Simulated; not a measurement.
Calculated with an electronic-structure code (gas phase, PBE0-D4/def2-TZVP geometries, no zero-point term in ΔE). CCSD(T)/CBS is the MP2 limit (def2-TZVPP, def2-QZVPP) plus CCSD(T) − MP2 in def2-TZVPP, frozen cores. Functionals use def2-TZVPP. For Ge outer-core shells are correlated without core-valence functions, which leaves a few kJ/mol of doubt a bond. Scalar relativity is left out up to krypton. One conformer a species, not always the lowest.

`[BH2][GeH2][F]` + `CCO` → `BOCC` + `[F][GeH3]`  (cleavage of the B–Ge bond)

`[BH2][GeH2][F]`:

```xyz
7

B     0.383   -0.745   -0.943
Ge   -0.169    0.486    0.602
F    -1.905    0.434    0.819
H    -0.421   -1.374   -1.558
H     1.538   -0.832   -1.232
H     0.157    1.971    0.349
H     0.417    0.061    1.963
```

`CCO`:

Cartesian coordinates in Å:
```
C -0.567 -0.707 -0.108
C 0.133 0.544 0.376
O 1.467 0.638 -0.079
H -1.578 -0.771 0.303
H -0.013 -1.599 0.193
H -0.654 -0.712 -1.200
H 0.197 0.543 1.467
H -0.442 1.435 0.088
H 1.458 0.630 -1.040
```

`BOCC`:

```xyz
11

B    -1.628   -0.150    1.096
O    -1.014    0.318    0.003
C     0.095   -0.347   -0.588
C     1.330    0.514   -0.495
H    -2.545    0.492    1.521
H    -1.255   -1.172    1.611
H     0.248   -1.313   -0.094
H    -0.165   -0.535   -1.633
H     1.158    1.484   -0.965
H     1.610    0.681    0.547
H     2.166    0.028   -1.002
```

`[F][GeH3]`:

Z-matrix (Å, degrees):
```
Ge
F 1 1.742
H 1 1.533 2 106.2
H 1 1.533 2 106.3 3 120.0
H 1 1.533 2 106.2 3 -120.0
```

```
         species  B2PLYP energy (Eh)
`[BH2][GeH2][F]`         -2203.69325
           `CCO`          -154.97662
          `BOCC`          -180.44078
     `[F][GeH3]`         -2178.29354
```

Problem. Work out ΔE.

Solution. ΔE = (-180.44078) + (-2178.29354) − (-2203.69325) − (-154.97662) = -0.06445 Eh = -169.2 kJ/mol. CCSD(T)/CBS gives -160.6 kJ/mol.

Problem. What do rigid-rotor, harmonic-oscillator terms from PBE0-D4/def2-TZVP frequencies (298.15 K, 1 bar) make of the CCSD(T)/CBS value? (Best estimate.)

Solution. The calculation gave: ΔZPE = -0.2 kJ/mol, ΔH = -162.7 kJ/mol, ΔS = -20 J/(mol·K), ΔG = -156.6 kJ/mol.

Largest T1 diagnostic among the species: 0.013.

At CCSD(T), def2-SVP lies −28.5 kJ/mol from the extrapolated value and def2-TZVPP −3.7 kJ/mol. Leaving LDA and LC-ωPBE aside and taking each functional with its dispersion term where it has one, the values, not all of them listed here, spread over 14.4 kJ/mol, from CAM-B3LYP-D4 to revPBE-D4. LDA lies −13.3 kJ/mol from PBE without D4.

Wall-clock times of runs on species here (5 to 11 atoms): revPBE-D4/def2-TZVPP single point (4 runs), 1.4 to 1.8 s each; PBE-D4/def2-TZVPP single point (4 runs), 1.7 to 2.1 s each; CCSD(T)/def2-SVP single point (4 runs), 1.4 to 2.7 s each; B3LYP-D4/def2-TZVPP single point (4 runs), 2.2 to 2.9 s each; PBE0-D4/def2-TZVP relaxation (4 runs), 8.5 to 19 s each; PBE0-D4/def2-TZVP vibrational analysis (4 runs), 36 to 76 s each. They ran on 2 to 4 threads of Arm Neoverse V1 (where recorded). Some hosts were shared, and the program was a development build.
